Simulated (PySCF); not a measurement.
Simulated absorption spectrum

Species: (Me2Al-mu-Cl)2, C4H12Al2Cl2.
Structure used (PBE0-D3(BJ)/def2-SVP), in Å, numbered top down from 1:
```
atom  x, y, z in Å
Al1   -0.1358    1.5305    0.6183
C2    -1.7177    2.5343    0.0958
C3     1.3189    2.0786    1.7874
Cl4    0.8052    0.5936   -1.2970
Al5    0.1201   -1.5258   -0.6152
C6     1.7070   -2.5158   -0.0821
C7    -1.3308   -2.0949   -1.7789
Cl8   -0.8349   -0.5828    1.2906
H9    -2.3287    2.7933    0.9769
H10   -2.3576    1.9626   -0.5949
H11   -1.4491    3.4799   -0.4038
H12    0.9469    2.3304    2.7946
H13    2.0731    1.2838    1.8996
H14    1.8320    2.9723    1.3951
H15    2.3155   -2.7855   -0.9616
H16    1.4396   -3.4552    0.4298
H17    2.3475   -1.9344    0.5998
H18   -0.9567   -2.3869   -2.7741
H19   -1.8569   -2.9680   -1.3579
H20   -2.0753   -1.2959   -1.9230
```

Level of theory: TDDFT B3LYP/def2-SVPD, vertical, gas phase, core orbitals frozen in the response in PySCF.

Computed states:

```tsv
state	E (eV)	f
S1	6.44	0.179
S2	6.54	0.0002
S3	6.64	0.0000
S4	6.82	0.0000
S5	6.96	0.0000
S6	7.16	0.017
S7	7.41	0.181
S8	7.57	0.0001
S9	7.58	0.0000
S10	7.66	0.0001
S11	7.66	0.0000
S12	7.87	0.0000
S13	7.90	0.104
S14	7.92	0.025
```

Each state is given a Gaussian of 0.5 eV full width at half maximum, with ε(max) = 2.175×10⁸ f / Δν̃ (Δν̃ the width in cm⁻¹). The cross-section is σ = 3.8235×10⁻²¹ ε cm², given in Mb (10⁻¹⁸ cm²). The width is an assumption, not a result. The curve ends short of the highest state used, and states not computed would add to its high-energy end.

(1) What does the envelope look like, and where are its maxima?

(2) Coming from long wavelengths, where does ε first pass 100 L mol⁻¹ cm⁻¹?

(3) On this curve, what absorbance would a 10⁻⁵ mol/L sample give at 193 nm over a 1 cm path?

Answers

(1) 
| λ (nm) | σ (Mb) |
| --- | --- |
| 169.5 | 37.02 |
| 170.6 | 33.18 |
| 171.7 | 28.63 |
| 172.9 | 23.41 |
| 174.0 | 18.85 |
| 175.1 | 14.84 |
| 176.2 | 11.60 |
| 177.4 | 9.07 |
| 178.5 | 7.73 |
| 179.6 | 7.34 |
| 180.7 | 7.90 |
| 181.8 | 9.38 |
| 183.0 | 11.95 |
| 184.1 | 15.07 |
| 185.2 | 18.72 |
| 186.3 | 22.66 |
| 187.5 | 26.97 |
| 188.6 | 30.58 |
| 189.7 | 33.56 |
| 190.8 | 35.67 |
| 192.0 | 36.78 |
| 193.1 | 36.66 |
| 194.2 | 35.47 |
| 195.3 | 33.36 |
| 196.4 | 30.53 |
| 197.6 | 26.89 |
| 198.7 | 23.30 |
| 199.8 | 19.70 |
| 200.9 | 16.26 |
| 202.1 | 12.84 |
| 203.2 | 10.11 |
| 204.3 | 7.79 |
| 205.4 | 5.88 |
| 206.6 | 4.23 |
| 207.7 | 3.06 |
| 208.8 | 2.18 |
| 209.9 | 1.52 |
| 211.0 | 1.04 |
| 212.2 | 0.68 |
| 213.3 | 0.45 |
| 214.4 | 0.29 |
| 215.5 | 0.19 |
| 216.7 | 0.11 |
| 217.8 | 0.07 |

Maxima: 192 nm (6.44 eV), ε about 9600, made up of S1 (100%) (ε in L mol⁻¹ cm⁻¹; maxima over ε = 5, shares over 10%). At its high-energy end, 7.32 eV, the curve is still rising (ε about 9800, from S7).

(2) At about 214 nm (5.80 eV), 0.64 eV below S1.

(3) 193 nm is 6.424 eV, where ε is about 9600 L mol⁻¹ cm⁻¹, so A = ε c l ≈ 0.096 (Beer–Lambert, with the gas-phase spectrum and the assumed width).

One conformer stands for the species.

The TDDFT B3LYP/def2-SVPD run behind this (20 atoms in its input) needed 39 s on 2 threads of AMD EPYC 9R45, with a peak memory of 1.6 GiB. The host was shared with other jobs, which can slow a run.
